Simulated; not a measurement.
Reactions of CH$_{6}$O$_{2}$Si (`C[SiH](O)O`).

Calculated with an electronic-structure code (gas phase, PBE0-D4/def2-TZVP geometries, no zero-point term in ΔE). CCSD(T)/CBS is the MP2 limit (def2-TZVPP, def2-QZVPP) plus CCSD(T) − MP2 in def2-TZVPP, frozen cores. This one scheme is used for every species, atoms too. Functionals use def2-TZVPP. B3LYP here is the variant with VWN-RPA as its local correlation; programs differ in this. Open shells (•) are unrestricted, without spin–orbit coupling. Spin–orbit coupling would lower the free atoms: a little for C, O, Si. def2 core potentials past Kr. Bonds to Ge, I, Se, Sn are less sure, by a few kJ/mol each and by 10 to 20 or more in all where they break to atoms, as the def2 sets lack core-valence functions. Scalar relativity is left out up to krypton. Each species was taken in one conformer, which may not be the lowest.

```json
{"reaction": "`C[SiH](O)O` + CH₃NH₂ → `CN[SiH](O)O` + CH₄", "MP2/CBS(def2) (eV)": "-0.77", "r2SCAN-D4 (eV)": "-0.75", "B3LYP-D4 (eV)": "-0.78"}
{"reaction": "`C[SiH](O)O` + `NC[SeH]` → `CNC[SeH]` + `O[SiH2]O`", "MP2/CBS(def2) (eV)": "0.82", "r2SCAN-D4 (eV)": "0.84", "B3LYP-D4 (eV)": "0.78"}
{"reaction": "`C[SiH](O)O` + `[NH2][Sn][OH]` → `C[O][Sn][NH2]` + `O[SiH2]O`", "MP2/CBS(def2) (eV)": "1.17", "r2SCAN-D4 (eV)": "1.11", "B3LYP-D4 (eV)": "1.03"}
{"reaction": "`C[SiH](O)O` + `CCl` → `O[SiH](O)CCl` + CH₄", "MP2/CBS(def2) (eV)": "0.01", "r2SCAN-D4 (eV)": "0.01", "B3LYP-D4 (eV)": "0.01"}
{"reaction": "`C[SiH](O)O` + HI → `C[SiH](O)I` + H₂O", "MP2/CBS(def2) (eV)": "0.03", "r2SCAN-D4 (eV)": "0.18", "B3LYP-D4 (eV)": "0.20"}
{"reaction": "`C[SiH](O)O` → CH₄ + `O[Si]O`", "MP2/CBS(def2) (eV)": "1.51", "r2SCAN-D4 (eV)": "1.49", "B3LYP-D4 (eV)": "1.26"}
{"reaction": "`C[SiH](O)O` → C• + 6 H• + 2 O• + Si•", "MP2/CBS(def2) (eV)": "40.44", "r2SCAN-D4 (eV)": "39.59", "B3LYP-D4 (eV)": "39.44"}
{"reaction": "`C[SiH](O)O` + `C[Si](O)(O)O` → `C[SiH](O)O[Si](C)(O)O` + H₂O", "MP2/CBS(def2) (eV)": "-0.20", "r2SCAN-D4 (eV)": "-0.15", "B3LYP-D4 (eV)": "-0.21"}
{"reaction": "`C[SiH](O)O` → hydrogen peroxide + `C[SiH]`", "MP2/CBS(def2) (eV)": "8.62", "r2SCAN-D4 (eV)": "8.23", "B3LYP-D4 (eV)": "7.93"}
{"reaction": "`C[SiH](O)O` + `[OH][GeH3]` → `O[SiH](O)[O][GeH3]` + CH₄", "MP2/CBS(def2) (eV)": "-1.42", "r2SCAN-D4 (eV)": "-1.40", "B3LYP-D4 (eV)": "-1.43"}
```

Task: Give the CCSD(T)/CBS values in the same order. (An estimate is asked.)

Result: The calculation gave: -0.75, 0.81, 1.11, 0.02, 0.12, 1.38, 39.77, -0.21, 8.18, -1.42 eV.

Largest T1 diagnostic: 0.017, for `C[O][Sn][NH2]`.

Wall-clock times of runs on species here (2 to 18 atoms): PBE0-D4/def2-TZVPP single point (21 runs), 0.2 to 6 s each on 2 to 4 threads, plus one NVIDIA H100 GPU for one of the runs; r2SCAN-D4/def2-TZVPP single point (21 runs), 0.45 to 7.5 s each on 2 to 4 threads, plus one NVIDIA H100 GPU for one of the runs; MP2/def2-QZVPP single point (13 runs), 4.1 to 25 s each on 2 to 4 threads, plus one NVIDIA H100 GPU for 2 of the runs; PBE0-D4/def2-TZVP vibrational analysis (15 runs), 0.8 s to 2.9 min each on 2 to 4 threads. They ran on various AMD EPYC, Arm Neoverse and Intel Xeon processors (where recorded). Some hosts and some GPUs were shared, and the program was a development build.
